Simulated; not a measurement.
Species: Es+. Configuration: [Rn] 5f11 7s0.5 6d0.5 (fractional occupations, a model configuration).

Method: scalar-relativistic Kohn-Sham, BLYP, spin-unpolarised, spherical densities, finite nucleus; Fermi nuclear charge, rms radius 5.85 fm (estimated from 0.836 A^(1/3) + 0.57 fm); computed with a radial shooting solver on a logarithmic mesh with Libxc functionals.

Energy parts (hartree):
total: -33795.5829
kinetic: 41069.0819
electron-nucleus: -86751.5089
Hartree: 12428.0738
exchange-correlation: -541.2297

Orbitals (lengths in bohr, moments of r in powers of bohr; <r^-3> diverges for s and p1/2; r(max) is where P^2 peaks; r(90%) holds 90 % of the orbital's charge):
1s: occ. 2; eigenvalue (hartree) -5108.312; <r> 0.01220; r(90%) 0.0228; r(max) 0.007065
2s: occ. 2; eigenvalue (hartree) -983.2820; <r> 0.05115; r(90%) 0.0802; r(max) 0.04297
2p: occ. 6; eigenvalue (hartree) -794.2133; <r> 0.04872; r(90%) 0.0799; <r^-3> 65340; r(max) 0.03756
3s: occ. 2; eigenvalue (hartree) -254.1155; <r> 0.1322; r(90%) 0.195; r(max) 0.1223
3p: occ. 6; eigenvalue (hartree) -202.5024; <r> 0.1382; r(90%) 0.207; <r^-3> 16320; r(max) 0.1269
3d: occ. 10; eigenvalue (hartree) -162.6248; <r> 0.1262; r(90%) 0.195; <r^-3> 1686; r(max) 0.1041
4s: occ. 2; eigenvalue (hartree) -67.54931; <r> 0.2841; r(90%) 0.406; r(max) 0.2713
4p: occ. 6; eigenvalue (hartree) -50.73891; <r> 0.3093; r(90%) 0.446; <r^-3> 4460; r(max) 0.2936
4d: occ. 10; eigenvalue (hartree) -35.55267; <r> 0.3197; r(90%) 0.472; <r^-3> 426.0; r(max) 0.2960
4f: occ. 14; eigenvalue (hartree) -20.09446; <r> 0.3100; r(90%) 0.476; <r^-3> 98.00; r(max) 0.2535
5s: occ. 2; eigenvalue (hartree) -15.60277; <r> 0.5778; r(90%) 0.814; r(max) 0.5530
5p: occ. 6; eigenvalue (hartree) -10.22573; <r> 0.6548; r(90%) 0.930; <r^-3> 1143; r(max) 0.6186
5d: occ. 10; eigenvalue (hartree) -5.05532; <r> 0.7577; r(90%) 1.10; <r^-3> 91.35; r(max) 0.6905
6s: occ. 2; eigenvalue (hartree) -2.35336; <r> 1.278; r(90%) 1.82; r(max) 1.163
6p: occ. 6; eigenvalue (hartree) -1.12719; <r> 1.634; r(90%) 2.38; <r^-3> 165.8; r(max) 1.420
5f: occ. 11; eigenvalue (hartree) -0.39016; <r> 1.158; r(90%) 1.88; <r^-3> 10.45; r(max) 0.8471
7s: occ. 0.5; eigenvalue (hartree) -0.34248; <r> 3.560; r(90%) 5.18; r(max) 3.081
6d: occ. 0.5; eigenvalue (hartree) -0.22345; <r> 3.116; r(90%) 4.97; <r^-3> 3.833; r(max) 2.294
7p: occ. 0; eigenvalue (hartree) -0.18593; <r> 5.026; r(90%) 7.34; <r^-3> 13.20; r(max) 4.355

The highest occupied level is 6d at -6.080 eV. The electron density at the nucleus is 1.256e+07 e/bohr^3 (large components only).

Timing: the calculation behind this took 0.19 s on one thread (processor not recorded).
